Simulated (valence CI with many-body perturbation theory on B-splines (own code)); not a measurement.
Fl CIX: calculated level list

Computed by valence CI with perturbative core correlation (CI+MBPT): four valence electrons over a frozen Dirac-Fock core [He], a basis of 11 s, 11 p, 10 d, 8 f, 5 g, 2 h functions for each j, with the one-electron correlation potential Σ1, the two-electron term Σ2, the three-electron term Σ3, Breit, model QED; selected CI, second order for the rest, scaled by the run's own slope (own B-spline code, finite nucleus).

No measured spectrum was set against this ion. As an estimate, large intervals hold to a few tenths of a per cent, small ones and those within an open d or f shell to about a per cent. Among the levels kept, up to 1900 cm⁻¹ of a level comes from second order outside the variational space, and about a tenth of that is noise between levels of different J, which matters for small intervals. The start configuration was taken from a lighter ion of the sequence.

Levels 1 to 45 of 87, with energies above the lowest level, (2s^2 2p1/2^2) J=0. "Leading %" is the weight of the configuration and term that name the level; weights of strongly mixed levels are sums over their largest components and can fall short. In the jj column 3d3/2^4 stands for four electrons in 3d with j = 3/2. Lifetimes count E1, E2, E3, M1 and M2 decay at the calculated energies, and are blank where another channel may lead or the interval is too uncertain; long ones can be off by a factor of two.

| No. | Configuration | Term | J | E (× 10³ cm⁻¹) | Leading % | Lifetime | Leading jj |
| --- | --- | --- | --- | --- | --- | --- | --- |
| 1 | 2s2 2p2 | 3P | 0 | 0.00 | 67 |  | 2s^2 2p1/2^2 (100 %) |
| 2 | 2s2 2p2 | 3P | 1 | 100210 | 100 | 106 fs | 2s^2 2p1/2 2p3/2 (100 %) |
| 3 | 2s2 2p2 | 1D | 2 | 100270 | 66 | 2.64 ps | 2s^2 2p1/2 2p3/2 (100 %) |
| 4 | 2s 2p3 | 3P° | 2 | 104430 | 50 | 6.52 ps | 2s 2p1/2^2 2p3/2 (100 %) |
| 5 | 2s 2p3 | 1P° | 1 | 105810 | 33 | 637 as | 2s 2p1/2^2 2p3/2 (100 %) |
| 6 | 2s2 2p2 | 3P | 2 | 201680 | 66 | 28.2 fs | 2s^2 2p3/2^2 (99 %) |
| 7 | 2s2 2p2 | 1S | 0 | 202690 | 66 | 27.5 fs | 2s^2 2p3/2^2 (99 %) |
| 8 | 2s 2p3 | 5S° | 2 | 204570 | 52 | 2.50 fs | 2s 2p1/2 2p3/2^2 (100 %) |
| 9 | 2s 2p3 | 3D° | 3 | 204830 | 100 | 2.65 fs | 2s 2p1/2 2p3/2^2 (100 %) |
| 10 | 2s 2p3 | 3P° | 0 | 206200 | 100 | 828 as | 2s 2p1/2 2p3/2^2 (100 %) |
| 11 | 2s 2p3 | 1D° | 2 | 206450 | 74 | 423 as | 2s 2p1/2 2p3/2^2 (100 %) |
| 12 | 2s 2p3 | 3S° | 1 | 206490 | 45 | 460 as | 2s 2p1/2 2p3/2^2 (100 %) |
| 13 | 2s 2p3 | 3P° | 1 | 206510 | 54 | 686 as | 2s 2p1/2 2p3/2^2 (100 %) |
| 14 | 2p4 | 3P | 2 | 210960 | 66 | 433 as | 2p1/2^2 2p3/2^2 (99 %) |
| 15 | 2p4 | 1S | 0 | 211980 | 66 | 419 as | 2p1/2^2 2p3/2^2 (99 %) |
| 16 | 2s2 2p 3s | 3P° | 0 | 260030 | 100 | 405 as | 2s^2 2p1/2 3s (100 %) |
| 17 | 2s2 2p 3s | 3P° | 1 | 260040 | 67 | 357 as | 2s^2 2p1/2 3s (100 %) |
| 18 | 2s2 2p 3p | 3D | 1 | 261090 | 74 | 25.3 fs | 2s^2 2p1/2 3p1/2 (100 %) |
| 19 | 2s2 2p 3p | 3P | 0 | 262150 | 65 | 9.46 fs | 2s^2 2p1/2 3p1/2 (97 %) |
| 20 | 2s 2p2 3s | 5P | 1 | 264020 | 38 | 403 as | 2s 2p1/2^2 3s (100 %) |
| 21 | 2s 2p2 3s | 3P | 0 | 264810 | 65 | 428 as | 2s 2p1/2^2 3s (97 %) |
| 22 | 2s 2p2 3p | 3P° | 1 | 265290 | 33 | 228 as | 2s 2p1/2^2 3p1/2 (100 %) |
| 23 | 2s 2p2 3p | 3P° | 0 | 265380 | 55 | 20.2 fs | 2s 2p1/2^2 3p1/2 (100 %) |
| 24 | 2s2 2p 3p | 3D | 2 | 291120 | 50 | 4.29 fs | 2s^2 2p1/2 3p3/2 (100 %) |
| 25 | 2s2 2p 3p | 3P | 1 | 291150 | 50 | 4.52 fs | 2s^2 2p1/2 3p3/2 (100 %) |
| 26 | 2s2 2p 3d | 3F° | 2 | 292020 | 75 | 593 as | 2s^2 2p1/2 3d3/2 (100 %) |
| 27 | 2s2 2p 3d | 3D° | 1 | 292220 | 50 | 65.0 as | 2s^2 2p1/2 3d3/2 (100 %) |
| 28 | 2s 2p2 3p | 3P° | 2 | 295130 | 38 | 4.32 fs | 2s 2p1/2^2 3p3/2 (100 %) |
| 29 | 2s 2p2 3p | 3D° | 1 | 295280 | 28 | 674 as | 2s 2p1/2^2 3p3/2 (100 %) |
| 30 | 2s 2p2 3d | 3D | 2 | 296050 | 30 | 533 as | 2s 2p1/2^2 3d3/2 (100 %) |
| 31 | 2s 2p2 3d | 3D | 1 | 296060 | 49 | 616 as | 2s 2p1/2^2 3d3/2 (100 %) |
| 32 | 2s2 2p 3d | 3F° | 3 | 297990 | 45 | 110 as | 2s^2 2p1/2 3d5/2 (100 %) |
| 33 | 2s2 2p 3d | 3P° | 2 | 297990 | 48 | 109 as | 2s^2 2p1/2 3d5/2 (100 %) |
| 34 | 2s 2p2 3d | 3D | 3 | 301880 | 40 | 110 as | 2s 2p1/2^2 3d5/2 (100 %) |
| 35 | 2s 2p2 3d | 3D | 2 | 302080 | 27 | 108 as | 2s 2p1/2^2 3d5/2 (100 %) |
| 36 | 2s 2p3 | 3P° | 2 | 307170 | 50 | 840 as | 2s 2p3/2^3 (100 %) |
| 37 | 2s 2p3 | 1P° | 1 | 308560 | 34 | 354 as | 2s 2p3/2^3 (100 %) |
| 38 | 2p4 | 3P | 1 | 312030 | 100 | 281 as | 2p1/2 2p3/2^3 (100 %) |
| 39 | 2p4 | 1D | 2 | 312080 | 67 | 284 as | 2p1/2 2p3/2^3 (100 %) |
| 40 | 2s2 2p 4s | 3P° | 0 | 346570 | 100 | 614 as | 2s^2 2p1/2 4s (100 %) |
| 41 | 2s2 2p 4s | 3P° | 1 | 346590 | 67 | 562 as | 2s^2 2p1/2 4s (100 %) |
| 42 | 2s2 2p 4p | 3D | 1 | 347000 | 74 | 974 as | 2s^2 2p1/2 4p1/2 (100 %) |
| 43 | 2s2 2p 4p | 3P | 0 | 347300 | 67 | 992 as | 2s^2 2p1/2 4p1/2 (100 %) |
| 44 | 2s 2p2 4s | 5P | 1 | 350530 | 38 | 615 as | 2s 2p1/2^2 4s (100 %) |
| 45 | 2s 2p2 4s | 3P | 0 | 350740 | 67 | 632 as | 2s 2p1/2^2 4s (100 %) |

Where two levels of one J and parity lie close, their mixing, g and order are uncertain.

The ionisation energy to 2s2 2p 2P°_1/2 of the next ion comes out as 55274 eV. All 87 levels together are meant to be complete up to 368690 × 10³ cm⁻¹.

The run behind this took 1.7 min of wall time on one thread of Arm Neoverse V2. The host was shared with other jobs, which can slow a run.
